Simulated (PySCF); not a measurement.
**Peak assignment**

Bonds (- single, = double, # triple, : aromatic): C1=C2, C2-C3, C3=C4, C4-Si5, Si5-Si6, Si5-Si7, Si5-Si8, Si8-F9. C1 carries H10, H11; C2 carries H12; C3 carries H13; C4 carries H14; Si6 carries H15, H16, H17; Si7 carries H18, H19, H20; Si8 carries H21, H22. Stereochemistry as in C=C/C=C\[Si]([SiH3])([SiH3])[SiH2]F. H11 is cis to C3; H10 is trans to C3.

[PySCF: PBE0/pcSseg-1 with gauge-including orbitals; coordinates at the GFN2-xTB level; relativity neglected; single conformer; no solvent model; fast rotation and ring inversion assumed for equivalent nuclei]

δ = σ(ref) − σ, references computed at the same level: 13C, 1H against TMS.

(1) Assign these signals to the numbered atoms. 13C{1H} NMR (computed): δ 157.8, 145.2, 129.5, 127.3.

(2) Assign these signals to the numbered atoms. 1H NMR (300 MHz, computed): δ 7.12 (m, 1H), 6.71 (m, 1H), 5.92 (m, 2H), 5.76 (m, 1H), 5.75 (m, 1H), 5.65 (m, 1H), 3.79 (s, 6H).

## Answers

(1) 
```tsv
δ (ppm)	atoms	environment	reason
157.8	C3	alkene CH	an sp2 carbon of a C=C bond
145.2	C2	alkene CH	–
129.5	C1	terminal =CH2 carbon	the olefinic region
127.3	C4	alkene CH	an sp2 carbon of a C=C bond
```

(2) 
| δ (ppm) | atoms | environment | reason |
| --- | --- | --- | --- |
| 7.12 | H13 | hydrogen on an alkene CH | a vinylic proton, deshielded by the sp2 carbon and the C=C anisotropy |
| 6.71 | H12 | hydrogen on an alkene CH | – |
| 5.92 | H21/H22 | hydrogen on a silicon bonded to F, Si | – |
| 5.76 | H10 | hydrogen on a terminal =CH2 carbon | attached to an sp2 carbon and in the plane of the double bond |
| 5.75 | H14 | hydrogen on an alkene CH | olefinic region |
| 5.65 | H11 | hydrogen on a terminal =CH2 carbon | olefinic region |
| 3.79 | H15/H16/H17/H18/H19/H20 | hydrogen on a silicon bonded to Si | – |

H10 and H14; H14 and H11 lie closer than the usual error of such a calculation, so a measured spectrum could show them in the other order.

Splittings by 19F in the carbon and heteronuclear signals aren't shown, as no couplings were computed. Shifts are as computed. Against solution values, carbons near 30 ppm lie about +3 ppm off and those near 130 ppm about +5 ppm. Of 1309 compounds with measured shifts, 239 miss one by over three times the rms of a fit or turn the order of signals round; such compounds aren't used in these exercises. No couplings were computed; multiplicities are counted from neighbouring protons, with m where these are inequivalent, close in shift, in a saturated or five-membered ring or joined by F or P, and br s for small geminal =CH2 splittings.

The PBE0/pcSseg-1 NMR shielding run behind this (22 atoms in its input) took 1.9 min on one thread of Arm Neoverse V2, with a peak memory of 1.1 GiB. The host was shared with other jobs, which can slow a run.
